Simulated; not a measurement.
# Ligand exchange: C3H8BCl + Si(CH3)3(NH2) → C3H10BN + Si(CH3)3Cl

Species: C3H8BCl `CC(C)BCl`, singlet; Si(CH3)3(NH2), singlet; C3H10BN `CC(C)BN`, singlet; Si(CH3)3Cl (chlorotrimethylsilane), singlet. The partners trade Cl for NH2: B–Cl and Si–NH2 bonds give way to B–NH2 and Si–Cl.

Shapes, held fixed at every level: PBE0-D4/def2-TZVP. Flexible molecules stand in one conformer, not always the lowest. Programs: an electronic-structure code. The zero-point and thermal change to 298 K, harmonic and unscaled (PBE0-D4/def2-TZVP), is +6.0 kJ/mol.

(1) Estimate ΔH(298 K) of this reaction.

Answers

(1) The highest level, CCSD(T)/CBS estimate, gives ΔH(298 K) = -93.2 kJ/mol; the levels span -101.2 to -92.2. The column of differences is taken from that level and isn't an error. No measured value is set beside it here. The CBS estimate extrapolates MP2 from def2-TZVPP and def2-QZVPP and adds CCSD(T) − MP2 in the triple-zeta set, cores frozen.

```json
{"level": "HF/def2-TZVPP", "kind": "Hartree–Fock", "ΔH(298 K) (kJ/mol)": "-94.8", "less CCSD(T)/CBS estimate": "-1.6"}
{"level": "r2SCAN-D4/def2-TZVPP", "kind": "meta-GGA", "ΔH(298 K) (kJ/mol)": "-96.0", "less CCSD(T)/CBS estimate": "-2.8"}
{"level": "BHLYP-D4/def2-TZVPP", "kind": "global hybrid", "ΔH(298 K) (kJ/mol)": "-97.0", "less CCSD(T)/CBS estimate": "-3.8"}
{"level": "PBE0-D4/def2-TZVPP", "kind": "global hybrid", "ΔH(298 K) (kJ/mol)": "-97.5", "less CCSD(T)/CBS estimate": "-4.3"}
{"level": "r2SCAN0-D4/def2-TZVPP", "kind": "global hybrid", "ΔH(298 K) (kJ/mol)": "-96.3", "less CCSD(T)/CBS estimate": "-3.1"}
{"level": "MP2/def2-SVP", "kind": "perturbation theory", "ΔH(298 K) (kJ/mol)": "-101.2", "less CCSD(T)/CBS estimate": "-8.0"}
{"level": "CCSD(T)/def2-TZVPP", "kind": "coupled cluster or CI", "ΔH(298 K) (kJ/mol)": "-92.2", "less CCSD(T)/CBS estimate": "+1.0"}
{"level": "CCSD(T)/CBS estimate", "kind": "coupled cluster or CI", "ΔH(298 K) (kJ/mol)": "-93.2", "less CCSD(T)/CBS estimate": "0.0"}
```

Run times: 28 of the runs behind this (inputs of 13 to 16 atoms) took 2.4 s to 16 min of wall time each (median 6 s), on 4 to 8 threads of Arm Neoverse V1 or Arm Neoverse V2. Among them: PBE0-D4/def2-TZVPP single point (4 runs), 2.4 to 4.8 s each; r2SCAN0-D4/def2-TZVPP single point (4 runs), 4 to 8 s each; CCSD(T)/def2-SVP single point (4 runs), 6 to 9.5 s each; CCSD(T)/def2-TZVPP single point (4 runs), 3.3 to 16 min each. The times give a sense of scale, and aren't a controlled comparison. The hosts were shared with other jobs. The program was a development build.
